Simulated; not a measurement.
CH₅B₂ClOSi, 11 atoms. Charge 0, multiplicity 1. The bonds changed during the relaxation, so this is another structure than the one it started from. All runs use 4 threads of a server CPU on a shared host. Correlated methods freeze the cores.

**Question.** How many basis functions does each run have, and how long does it take? RKS PBE0-D4/def2-QZVPP energy; RKS B97M-V/def2-TZVPP energy; RHF-MP2/def2-QZVPP energy; RHF-CCSD(T)/def2-SVP energy; RHF-CCSD(T)/def2-TZVPP energy; RKS PBE0-D4/def2-TZVP frequencies; RKS ωB97M-V/def2-TZVPP energy and forces; RKS PBE0-D4/def2-SVP energy; RKS r2SCANh-D4/def2-TZVPP energy; RKS ωB97M-V/def2-SVP energy; direct RPA on PBE orbitals/def2-TZVPP energy; RKS ωB97M-V/def2-QZVPP energy. (Best estimate.)

**Answer.** The calculation gave: Other jobs shared the machine, so times are rough.

```
                                level                job  functions  wall time  peak host memory (GiB)
                 RKS PBE0-D4/def2-SVP             energy        117      1.4 s                    0.32
                 RKS ωB97M-V/def2-SVP             energy        117      4.7 s                    0.43
                 RHF-CCSD(T)/def2-SVP             energy        117      5.5 s                    0.63
            RKS r2SCANh-D4/def2-TZVPP             energy        278      6.5 s                    0.88
direct RPA on PBE orbitals/def2-TZVPP             energy        278      6.5 s                    0.81
                RKS B97M-V/def2-TZVPP             energy        278      9.5 s                    0.55
               RKS ωB97M-V/def2-TZVPP  energy and forces        278       14 s                     1.2
               RKS PBE0-D4/def2-QZVPP             energy        518       14 s                     2.3
               RKS ωB97M-V/def2-QZVPP             energy        518       24 s                     2.8
                   RHF-MP2/def2-QZVPP             energy        518       31 s                     3.9
               RHF-CCSD(T)/def2-TZVPP             energy        278    2.4 min                     7.7
                RKS PBE0-D4/def2-TZVP        frequencies        228    3.8 min                    0.79
```

Wall-clock times of runs on this molecule (11 atoms): PBE0-D4/def2-SVP single point, 1.3 s; wB97M-V/def2-SVP single point, 5.5 s; B97M-V/def2-TZVPP single point, 12 s; wB97M-V/def2-TZVPP single point, 15 s; PBE0-D4/def2-TZVP relaxation, 45 s; CCSD(T)/def2-TZVPP single point, 3.7 min. They ran on 4 threads of Arm Neoverse V1. The machines were shared, so the times are rough. The program was a development build.
